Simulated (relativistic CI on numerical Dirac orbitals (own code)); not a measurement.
**Slater and spin-orbit integrals, Sg LXXX**

Method of calculation: Dirac-Coulomb-Breit CI, KLI orbitals optimised for each configuration, model QED, unscaled Slater integrals (own radial code, finite nucleus).

Slater integrals F^k, G^k are unscaled and averaged over j, outside the closed core [Ne]; ζ comes from projecting the Hamiltonian with its Breit term on Σ l·s of the shell.

- 3s2.3p6.3d9: ζ(3d) = 1.1873e+06 cm⁻¹; <r>(3d) = 0.1113, <r^2>(3d) = 0.01437 (bohr units).
- 3s2.3p5.3d10: ζ(3p) = 1.0762e+07 cm⁻¹; <r>(3p) = 0.12, <r^2>(3p) = 0.01691 (bohr units).
- 3s2.3p6.3d8.4s: F^2(3d,3d) = 917880, F^4(3d,3d) = 592230, ζ(3d) = 1.1982e+06, G^2(3d,4s) = 111410 cm⁻¹; <r>(3d) = 0.1109, <r^2>(3d) = 0.01426, <r>(4s) = 0.2254, <r^2>(4s) = 0.05752 (bohr units).

(1) Give the Racah parameters of the d shell in 3s2.3p6.3d8.4s.

Averages of the first 10 configurations, taken without configuration mixing, which lowers the lowest level and can move excited configurations by several eV; other configurations of the list can lie among them:

```json
{"Configuration": "3s2.3p6.3d9", "Parity": "even", "States": "10", "Average energy above the lowest level (eV)": "148.3"}
{"Configuration": "3s2.3p5.3d10", "Parity": "odd", "States": "6", "Average energy above the lowest level (eV)": "1665.5"}
{"Configuration": "3s.3p6.3d10", "Parity": "even", "States": "2", "Average energy above the lowest level (eV)": "3437.8"}
{"Configuration": "3s2.3p6.3d8.4s", "Parity": "even", "States": "90", "Average energy above the lowest level (eV)": "3971.1"}
{"Configuration": "3s2.3p6.3d8.4p", "Parity": "odd", "States": "270", "Average energy above the lowest level (eV)": "4643.7"}
{"Configuration": "3s2.3p6.3d8.4d", "Parity": "even", "States": "450", "Average energy above the lowest level (eV)": "5221.9"}
{"Configuration": "3s2.3p4.3d10.4s", "Parity": "even", "States": "30", "Average energy above the lowest level (eV)": "6992.7"}
{"Configuration": "3s2.3p5.3d9.4s", "Parity": "odd", "States": "120", "Average energy above the lowest level (eV)": "5475.3"}
{"Configuration": "3s2.3p6.3d8.4f", "Parity": "odd", "States": "630", "Average energy above the lowest level (eV)": "5553.4"}
{"Configuration": "3s2.3p4.3d10.4p", "Parity": "odd", "States": "90", "Average energy above the lowest level (eV)": "7666.3"}
```

Results:

(1) B = F²/49 − 5F⁴/441 = 12018 cm⁻¹ and C = 35F⁴/441 = 47002 cm⁻¹.

Run time: the run behind this took 0.76 s of wall time on one thread (processor not recorded).
